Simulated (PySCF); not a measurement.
## Structure elucidation problem

An unknown has the formula C₆H₁₁N₃. Its calculated NMR data are:

¹H NMR (600 MHz, computed): δ 7.45 (s, 1H), 4.44 (q, 2H), 2.79 (q, 2H), 1.44 (t, 3H), 1.24 (t, 3H).

¹³C{¹H} NMR (computed): δ 155.6 (C), 137.1 (CH), 51.4 (CH2), 23.8 (CH2), 20.7 (CH3), 19.5 (CH3).

Calculated, not measured (PySCF): NMR shieldings at PBE0/pcSseg-1/GIAO, coordinates at the GFN2-xTB level. One conformer, non-relativistic Hamiltonian, equivalent nuclei averaged, in vacuum.

References, each an isolated molecule treated in the same way: ¹H and ¹³C against TMS.

Which of these isomers gave the spectra?
A. Cc1cn(C(C)C)nn1
B. CC(C)Cn1cnnc1
C. CC(C)(C)n1nccn1
D. CCc1cnn(CC)n1
E. CCc1nn(C)nc1C
F. CC(C)c1nncn1C

## Answers

D. 

1. The formula gives 3 degrees of unsaturation (1 ring in the answer).
2. 6 carbon signals for 6 carbons: no two carbons are equivalent.
3. Carbon types of the structure: 1 × C, 1 × CH, 2 × CH2, 2 × CH3, which accounts for all hydrogens.
4. δC 155.6: substituted aromatic carbon next to a ring nitrogen.
5. δC 137.1: aromatic CH next to a ring nitrogen.
6. δC 51.4: sp3 CH2 bonded to N; the inductive effect lowers its shielding.
7. δH 4.44: hydrogen on an sp3 CH2 bonded to N; its carbon carries N, hence the downfield position.
8. δH 2.79: hydrogen on an sp3 CH2 on an aromatic ring; benzylic-type position, deshielded by the ring.

The others: CC(C)(C)n1nccn1 would give 3 carbon signals, not 6; CC(C)Cn1cnnc1 would give 4 carbon signals, not 6; Cc1cn(C(C)C)nn1 would give 5 carbon signals, not 6; CCc1nn(C)nc1C would give 4 signals for carbon-bound and other non-exchanging H, not 5; CC(C)c1nncn1C would give 5 carbon signals, not 6.

Shifts are as computed. Against solution values, carbons near 30 ppm lie about +3 ppm off and those near 130 ppm about +5 ppm. Of 1211 compounds with measured shifts, 218 miss one by over three times the rms of a fit or turn the order of signals round; such compounds aren't used in these exercises. No couplings were computed; multiplicities are counted from neighbouring protons, with m where these are inequivalent, close in shift, in a saturated or five-membered ring or joined by F or P, and br s for small geminal =CH2 splittings.

Cost: 6 timed runs behind this (PBE0/pcSseg-1 NMR shielding; inputs of 20 atoms) needed 34 s to 2.8 min of wall time each (median 73 s), on one thread of Arm Neoverse V1 or Arm Neoverse V2 (where recorded). Some hosts were shared with other jobs.
